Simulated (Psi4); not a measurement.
C₄H₁₆As₂Ga₂, singlet, at the geometry of the source list; SVWN/STO-3G (Psi4).

Input for Psi4:
```
memory 2 GB

molecule {
0 1
Ga    1.20100000    0.83860000    0.12170000
Ga   -1.32240000   -0.94730000   -0.36570000
As   -0.42930000    2.67320000   -0.00500000
H     0.73920000    3.56280000   -0.38800000
H    -0.12980000    2.97890000    1.44630000
C     2.10920000    0.19890000    1.85870000
H     1.70430000   -0.75590000    2.21220000
H     2.00280000    0.92490000    2.67320000
H     3.18000000    0.04880000    1.68250000
C     1.96710000    0.03220000   -1.61560000
H     2.17440000   -1.04250000   -1.52080000
H     2.91060000    0.51420000   -1.90020000
H     1.27270000    0.16280000   -2.45600000
As    0.07340000   -2.95450000   -0.63230000
H    -1.00500000   -3.71430000    0.11350000
H     0.72130000   -2.62490000    0.69410000
C    -1.94040000   -0.24730000    1.47780000
H    -2.56620000   -0.96400000    2.02160000
H    -2.52510000    0.67300000    1.35320000
H    -1.08380000   -0.01050000    2.12400000
C    -2.14680000    0.02100000   -1.98430000
H    -2.60740000   -0.68490000   -2.68650000
H    -1.38460000    0.57710000   -2.54480000
H    -2.91520000    0.73980000   -1.67960000
}

set {
  basis sto-3g
}

energy('svwn')
print_variables()
```

Predict the main parts of the log of this Psi4 run.


```
   => Loading Basis Set <=

    Name: STO-3G
    Role: ORBITAL
    Keyword: BASIS

         ---------------------------------------------------------
                                   SCF
               by Justin Turney, Rob Parrish, Andy Simmonett
                          and Daniel G. A. Smith
                              RKS Reference
         ---------------------------------------------------------

  ==> Geometry <==

    Molecular point group: c1
    Full point group: C1

    Geometry (in Angstrom), charge = 0, multiplicity = 1:

       Center              X                  Y                   Z               Mass
    ------------   -----------------  -----------------  -----------------  -----------------
         GA           1.299547511827     0.918532284814     0.310923473693    68.925573500000
         GA          -1.223852488173    -0.867367715186    -0.176476526307    68.925573500000
         AS          -0.330752488173     2.753132284814     0.184223473693    74.921594570000
         H            0.837747511827     3.642732284814    -0.198776526307     1.007825032230
         H           -0.031252488173     3.058832284814     1.635523473693     1.007825032230
         C            2.207747511827     0.278832284814     2.047923473693    12.000000000000
         H            1.802847511827    -0.675967715186     2.401423473693     1.007825032230
         H            2.101347511827     1.004832284814     2.862423473693     1.007825032230
         H            3.278547511827     0.128732284814     1.871723473693     1.007825032230
         C            2.065647511827     0.112132284814    -1.426376526307    12.000000000000
         H            2.272947511827    -0.962567715186    -1.331576526307     1.007825032230
         H            3.009147511827     0.594132284814    -1.710976526307     1.007825032230
         H            1.371247511827     0.242732284814    -2.266776526307     1.007825032230
         AS           0.171947511827    -2.874567715186    -0.443076526307    74.921594570000
         H           -0.906452488173    -3.634367715186     0.302723473693     1.007825032230
         H            0.819847511827    -2.544967715186     0.883323473693     1.007825032230
         C           -1.841852488173    -0.167367715186     1.667023473693    12.000000000000
         H           -2.467652488173    -0.884067715186     2.210823473693     1.007825032230
         H           -2.426552488173     0.752932284814     1.542423473693     1.007825032230
         H           -0.985252488173     0.069432284814     2.313223473693     1.007825032230
         C           -2.048252488173     0.100932284814    -1.795076526307    12.000000000000
         H           -2.508852488173    -0.604967715186    -2.497276526307     1.007825032230
         H           -1.286052488173     0.657032284814    -2.355576526307     1.007825032230
         H           -2.816652488173     0.819732284814    -1.490376526307     1.007825032230

  Running in c1 symmetry.

  Rotational constants: A =      0.02415  B =      0.01072  C =      0.00898 [cm^-1]
  Rotational constants: A =    724.12344  B =    321.22825  C =    269.13494 [MHz]
  Nuclear repulsion = 1924.091359672516546

  Charge       = 0
  Multiplicity = 1
  Electrons    = 168
  Nalpha       = 84
  Nbeta        = 84

  ==> Algorithm <==

  SCF Algorithm Type is DF.
  DIIS enabled.
  MOM disabled.
  Fractional occupation disabled.
  Guess Type is SAD.
  Energy threshold   = 1.00e-06
  Density threshold  = 1.00e-06
  Integral threshold = 1.00e-12

  ==> Primary Basis <==

  Basis Set: STO-3G
    Blend: STO-3G
    Number of shells: 60
    Number of basis functions: 108
    Number of Cartesian functions: 112
    Spherical Harmonics?: true
    Max angular momentum: 2

  ==> DFT Potential <==

   => LibXC <=

    Version 7.1.2
    S. Lehtola, C. Steigemann, M. J. T. Oliveira, and M. A. L. Marques,  SoftwareX 7, 1–5 (2018) (10.1016/j.softx.2017.11.002)

   => Composite Functional: SVWN <=

    Slater exchange
    Vosko, Wilk & Nusair (VWN5_RPA)
    P. A. M. Dirac,  Math. Proc. Cambridge Philos. Soc. 26, 376 (1930) (10.1017/S0305004100016108)
    F. Bloch,  Z. Phys. 57, 545 (1929) (10.1007/BF01340281)
    S. H. Vosko, L. Wilk, and M. Nusair,  Can. J. Phys. 58, 1200 (1980) (10.1139/p80-159)

    Deriv               =              1
    GGA                 =          FALSE
    Meta                =          FALSE

    Exchange Hybrid     =          FALSE
    MP2 Hybrid          =          FALSE

   => Exchange Functionals <=

    1.0000         XC_LDA_X

   => Correlation Functionals <=

    1.0000   XC_LDA_C_VWN_RPA

   => LibXC Density Thresholds  <==

    XC_LDA_C_VWN_RPA:  1.00E-15
    XC_LDA_X:  1.00E-15

   => Molecular Quadrature <=

    Radial Scheme          =       TREUTLER
    Pruning Scheme         =           NONE
    Nuclear Scheme         =       TREUTLER

    Blocking Scheme        =         OCTREE
    BS radius alpha        =              1
    Pruning alpha          =              1
    Radial Points          =             75
    Spherical Points       =            302
    Total Points           =         501886
    Total Blocks           =           3688
    Max Points             =            256
    Max Functions          =             80
    Weights Tolerance      =       1.00E-15

   => Loading Basis Set <=

    Name: (STO-3G AUX)
    Role: JKFIT
    Keyword: DF_BASIS_SCF

  ==> Integral Setup <==

  SCF_SUBTYPE=INCORE selected. In-core MEM_DF algorithm will be used.
  Using in-core AOs.

  ==> MemDFJK: Density-Fitted J/K Matrices <==

    J tasked:                   Yes
    K tasked:                    No
    wK tasked:                   No
    Algorithm:                 Core
    Schwarz Cutoff:           1E-12
    Mask sparsity (%):      18.6557
    Fitting Condition:        1E-10

   => Auxiliary Basis Set <=

  Basis Set: (STO-3G AUX)
    Blend: DEF2-UNIVERSAL-JKFIT
    Number of shells: 436
[...]
   @DF-RKS iter  46: -8372.75984666662407   -1.55376e-01   1.10007e-02 ADIIS/DIIS
   @DF-RKS iter  47: -8372.59930994442220    1.60537e-01   1.16629e-02 ADIIS/DIIS
   @DF-RKS iter  48: -8372.71344535096250   -1.14135e-01   1.09799e-02 ADIIS/DIIS
   @DF-RKS iter  49: -8373.24660708377087   -5.33162e-01   9.89690e-03 ADIIS/DIIS
   @DF-RKS iter  50: -8372.91416028547428    3.32447e-01   1.07245e-02 ADIIS/DIIS
   @DF-RKS iter  51: -8372.90191635190240    1.22439e-02   1.05279e-02 ADIIS/DIIS
   @DF-RKS iter  52: -8372.77119972175205    1.30717e-01   1.09694e-02 ADIIS/DIIS
   @DF-RKS iter  53: -8373.51137846986057   -7.40179e-01   6.73222e-03 ADIIS/DIIS
   @DF-RKS iter  54: -8373.84172673466128   -3.30348e-01   7.63828e-03 ADIIS/DIIS
   @DF-RKS iter  55: -8373.10227306469824    7.39454e-01   1.04667e-02 ADIIS/DIIS
   @DF-RKS iter  56: -8374.20289225297165   -1.10062e+00   4.22615e-03 ADIIS/DIIS
   @DF-RKS iter  57: -8372.87999819867582    1.32289e+00   1.02665e-02 ADIIS/DIIS
   @DF-RKS iter  58: -8372.93843919229766   -5.84410e-02   9.82472e-03 ADIIS/DIIS
   @DF-RKS iter  59: -8373.11405339654266   -1.75614e-01   9.46522e-03 ADIIS/DIIS
   @DF-RKS iter  60: -8373.00805881332235    1.05995e-01   1.02911e-02 ADIIS/DIIS
   @DF-RKS iter  61: -8374.12073837697972   -1.11268e+00   4.62937e-03 ADIIS/DIIS
   @DF-RKS iter  62: -8372.87915840328060    1.24158e+00   9.73392e-03 ADIIS/DIIS
   @DF-RKS iter  63: -8373.00520232892995   -1.26044e-01   9.81577e-03 ADIIS/DIIS
   @DF-RKS iter  64: -8373.88716716126692   -8.81965e-01   5.14100e-03 ADIIS/DIIS
   @DF-RKS iter  65: -8373.03636303117128    8.50804e-01   9.58011e-03 ADIIS/DIIS
   @DF-RKS iter  66: -8373.74501765070272   -7.08655e-01   8.56411e-03 ADIIS/DIIS
   @DF-RKS iter  67: -8374.29533627490673   -5.50319e-01   2.14021e-03 ADIIS/DIIS
   @DF-RKS iter  68: -8373.03307650229908    1.26226e+00   9.52772e-03 ADIIS/DIIS
   @DF-RKS iter  69: -8373.06609958796616   -3.30231e-02   9.41858e-03 ADIIS/DIIS
   @DF-RKS iter  70: -8373.07392293833436   -7.82335e-03   9.31618e-03 ADIIS/DIIS
   @DF-RKS iter  71: -8373.35903793019679   -2.85115e-01   1.03381e-02 ADIIS/DIIS
   @DF-RKS iter  72: -8373.64224406900576   -2.83206e-01   9.45989e-03 ADIIS/DIIS
   @DF-RKS iter  73: -8372.84310467673276    7.99139e-01   9.78590e-03 ADIIS/DIIS
   @DF-RKS iter  74: -8372.97589395114665   -1.32789e-01   9.71416e-03 ADIIS/DIIS
   @DF-RKS iter  75: -8373.55011441545139   -5.74220e-01   8.58492e-03 ADIIS/DIIS
   @DF-RKS iter  76: -8374.06455271794039   -5.14438e-01   5.44996e-03 ADIIS/DIIS
   @DF-RKS iter  77: -8373.89931349677499    1.65239e-01   6.81186e-03 ADIIS/DIIS
   @DF-RKS iter  78: -8374.05380168709235   -1.54488e-01   4.08072e-03 ADIIS/DIIS
   @DF-RKS iter  79: -8372.79332422587686    1.26048e+00   1.00970e-02 ADIIS/DIIS
   @DF-RKS iter  80: -8373.01064097878952   -2.17317e-01   9.44582e-03 ADIIS/DIIS
   @DF-RKS iter  81: -8373.02309778577182   -1.24568e-02   9.47972e-03 ADIIS/DIIS
   @DF-RKS iter  82: -8373.53675727289192   -5.13659e-01   9.42379e-03 ADIIS/DIIS
   @DF-RKS iter  83: -8373.40400516382942    1.32752e-01   9.72774e-03 ADIIS/DIIS
   @DF-RKS iter  84: -8372.64587458476126    7.58131e-01   1.15632e-02 ADIIS/DIIS
   @DF-RKS iter  85: -8372.83499184372886   -1.89117e-01   1.02484e-02 ADIIS/DIIS
   @DF-RKS iter  86: -8372.86425693152705   -2.92651e-02   1.00833e-02 ADIIS/DIIS
   @DF-RKS iter  87: -8372.95537131885249   -9.11144e-02   9.75951e-03 ADIIS/DIIS
   @DF-RKS iter  88: -8372.93291346271690    2.24579e-02   9.83382e-03 ADIIS/DIIS
   @DF-RKS iter  89: -8373.62790444353595   -6.94991e-01   6.03882e-03 ADIIS/DIIS
   @DF-RKS iter  90: -8374.22604277725077   -5.98138e-01   4.03190e-03 ADIIS/DIIS
   @DF-RKS iter  91: -8372.89781327646051    1.32823e+00   1.00212e-02 ADIIS/DIIS
   @DF-RKS iter  92: -8373.08639739302271   -1.88584e-01   9.29347e-03 ADIIS/DIIS
   @DF-RKS iter  93: -8373.11090018953109   -2.45028e-02   9.50246e-03 ADIIS/DIIS
   @DF-RKS iter  94: -8373.47312659998715   -3.62226e-01   9.50138e-03 ADIIS/DIIS
   @DF-RKS iter  95: -8373.02698360259819    4.46143e-01   9.63927e-03 ADIIS/DIIS
   @DF-RKS iter  96: -8373.05520758510829   -2.82240e-02   9.35498e-03 ADIIS/DIIS
   @DF-RKS iter  97: -8373.28571765315064   -2.30510e-01   1.09340e-02 ADIIS/DIIS
   @DF-RKS iter  98: -8372.82888685459511    4.56831e-01   1.01795e-02 ADIIS/DIIS
   @DF-RKS iter  99: -8373.46877756501817   -6.39891e-01   9.97907e-03 ADIIS/DIIS
   @DF-RKS iter 100: -8373.76866487841471   -2.99887e-01   5.59201e-03 ADIIS/DIIS

PsiException: Could not converge SCF iterations in 100 iterations.

  Failed to converge.

Traceback (most recent call last):
  File "psi4", line 375, in <module>
  File "<string>", line 44, in <module>
  File "site-packages/psi4/driver/driver.py", line 533, in energy
  File "site-packages/psi4/driver/procrouting/proc.py", line 2760, in run_scf
  File "site-packages/psi4/driver/procrouting/proc.py", line 2047, in scf_helper
  File "site-packages/psi4/driver/procrouting/scf_proc/scf_iterator.py", line 93, in scf_compute_energy
  File "site-packages/psi4/driver/procrouting/scf_proc/scf_iterator.py", line 86, in scf_compute_energy
  File "site-packages/psi4/driver/procrouting/scf_proc/scf_iterator.py", line 609, in scf_iterate

psi4.driver.p4util.exceptions.SCFConvergenceError: Could not converge SCF iterations in 100 iterations.

Printing out the relevant lines from the Psithon --> Python processed input file:
    H    -1.38460000    0.57710000   -2.54480000
    H    -2.91520000    0.73980000   -1.67960000
    """)
    core.IO.set_default_namespace("")
    core.set_global_option("BASIS", "sto-3g")
--> energy('svwn')
    print_variables()

!-------------------------------------------------------!
!                                                       !
!  Could not converge SCF iterations in 100 iterations. !
!                                                       !
!-------------------------------------------------------!
```

The run did not converge; its last values are not results.
